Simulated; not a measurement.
Q: The berkelium ion Bk9+ is in [Hg] 5f7 6p1. Calculated with a radial shooting solver on a logarithmic mesh with Libxc functionals: non-relativistic Kohn-Sham, PBE, spin-polarised, spherical densities, point nucleus. Open shells are filled with parallel spins first. One electron is removed from 5d, 5f, 6p, 6s in turn, with full relaxation. Which removal costs least, and what does each cost?

A: 6p 138.88 eV; 5f 146.16 eV; 6s 153.08 eV; 5d 261.03 eV. The 6p electron leaves first.

Cost: 5 timed runs behind this took 0.23 to 0.24 s of wall time each (median 0.23 s), on one thread (processor not recorded).
